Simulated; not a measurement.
Relaxation of GaH2(NMe2) (C₂H₈GaN) with RKS r2SCAN-D4/def2-SVP.

```sh
$ dft run in.yaml --threads 4 --pin off --events-out ev --progress --plain --max-ram 3916MiB
```

```yaml
crystal:
  periodic: [false, false, false]
  atoms:
    - {symbol: Ga, position_ang: [0.943900, 1.619970, 0.003090]}
    - {symbol: H, position_ang: [1.716700, 1.999970, -1.287750]}
    - {symbol: H, position_ang: [0.885510, 2.470680, 1.299950]}
    - {symbol: N, position_ang: [0.025000, 0.046880, -0.002600]}
    - {symbol: C, position_ang: [-0.745010, -0.419630, 1.133560]}
    - {symbol: C, position_ang: [0.002840, -0.855500, -1.137220]}
    - {symbol: H, position_ang: [-1.802690, -0.550960, 0.873100]}
    - {symbol: H, position_ang: [-0.671170, 0.326410, 1.932640]}
    - {symbol: H, position_ang: [-0.364330, -1.376920, 1.510780]}
    - {symbol: H, position_ang: [0.608230, -0.419480, -1.939100]}
    - {symbol: H, position_ang: [0.419190, -1.836420, -0.876690]}
    - {symbol: H, position_ang: [-1.018170, -1.005010, -1.509760]}
basis:
  gaussian: {orbitals: def2-SVP}
hamiltonian: {xc: r2scan, dispersion: d4}
scf: {lower_state_search: "off"}
output: {orbitals: {seedname: orbitals}}
relax: {f_tol: 0.02, max_steps: 100}
```

Hardware: 4 threads of Arm Neoverse V2 on a shared host. Wall time 6.5 s.

Positions (Å) and forces (eV/Å) at steps 1, 2, 3, 4, 5 of 5:

```xyz
12
step=1 energy=-56060.4305 eV
Ga    0.944    1.620    0.003    0.032    0.064   -0.002
H     1.717    2.000   -1.288    0.024   -0.054   -0.113
H     0.886    2.471    1.300   -0.056   -0.008    0.109
N     0.025    0.047   -0.003   -0.018   -0.046    0.002
C    -0.745   -0.420    1.134    0.388    0.460   -0.289
C     0.003   -0.856   -1.137    0.194    0.582    0.302
H    -1.803   -0.551    0.873   -0.359   -0.085   -0.034
H    -0.671    0.326    1.933   -0.114   -0.011    0.250
H    -0.364   -1.377    1.511    0.068   -0.335    0.154
H     0.608   -0.419   -1.939    0.056   -0.099   -0.259
H     0.419   -1.836   -0.877    0.107   -0.358    0.035
H    -1.018   -1.005   -1.510   -0.322   -0.109   -0.154
12
step=2 energy=-56060.4538 eV
Ga    0.952    1.636    0.002    0.039    0.067    0.000
H     1.720    1.983   -1.307   -0.005   -0.015    0.000
H     0.870    2.467    1.317   -0.009   -0.009   -0.001
N     0.035    0.061   -0.002   -0.047   -0.086    0.002
C    -0.738   -0.410    1.132    0.161    0.151   -0.173
C     0.008   -0.844   -1.135    0.048    0.221    0.179
H    -1.801   -0.551    0.866   -0.119   -0.030   -0.010
H    -0.686    0.314    1.958   -0.019   -0.010    0.037
H    -0.362   -1.381    1.503    0.021   -0.111    0.049
H     0.607   -0.437   -1.962    0.005   -0.021   -0.041
H     0.418   -1.835   -0.870    0.033   -0.120    0.010
H    -1.022   -1.002   -1.502   -0.107   -0.038   -0.051
12
step=3 energy=-56060.4563 eV
Ga    0.957    1.644    0.002    0.013    0.025   -0.001
H     1.724    1.981   -1.310   -0.003   -0.003    0.008
H     0.866    2.473    1.317    0.000   -0.003   -0.008
N     0.039    0.068   -0.001   -0.054   -0.093    0.002
C    -0.734   -0.410    1.127    0.034    0.028   -0.042
C     0.008   -0.839   -1.129    0.009    0.044    0.042
H    -1.802   -0.553    0.859    0.008   -0.001    0.002
H    -0.689    0.305    1.962   -0.002   -0.005    0.001
H    -0.361   -1.388    1.494   -0.004    0.006   -0.005
H     0.604   -0.444   -1.965   -0.003   -0.004    0.000
H     0.414   -1.837   -0.863   -0.005    0.007   -0.002
H    -1.027   -1.001   -1.495    0.007    0.000    0.004
12
step=4 energy=-56060.4561 eV rejected
Ga    0.956    1.646    0.002   -0.058   -0.102    0.000
H     1.726    1.978   -1.309    0.002    0.000   -0.005
H     0.864    2.476    1.315   -0.002    0.002    0.005
N     0.037    0.064    0.000    0.103    0.176   -0.001
C    -0.734   -0.410    1.127   -0.023   -0.037    0.004
C     0.008   -0.838   -1.129   -0.021   -0.037   -0.003
H    -1.802   -0.552    0.862   -0.002    0.000    0.005
H    -0.686    0.304    1.964    0.003   -0.002   -0.009
H    -0.363   -1.389    1.494   -0.002    0.001    0.005
H     0.606   -0.442   -1.964   -0.003    0.002    0.009
H     0.413   -1.837   -0.865    0.001   -0.002   -0.005
H    -1.026   -1.000   -1.497    0.001   -0.001   -0.005
12
step=5 energy=-56060.4565 eV
Ga    0.956    1.644    0.002    0.001    0.002    0.000
H     1.724    1.978   -1.310    0.000    0.000    0.001
H     0.864    2.473    1.316    0.000    0.001   -0.002
N     0.039    0.067    0.000    0.001    0.001    0.001
C    -0.733   -0.409    1.126   -0.001   -0.001    0.002
C     0.008   -0.838   -1.128    0.000   -0.001   -0.002
H    -1.801   -0.552    0.859    0.000    0.000    0.001
H    -0.688    0.304    1.962    0.000   -0.001    0.000
H    -0.361   -1.388    1.493   -0.001    0.000    0.000
H     0.604   -0.443   -1.964    0.000    0.000    0.000
H     0.414   -1.836   -0.863   -0.001    0.000   -0.001
H    -1.026   -1.000   -1.495    0.000    0.000    0.000
```
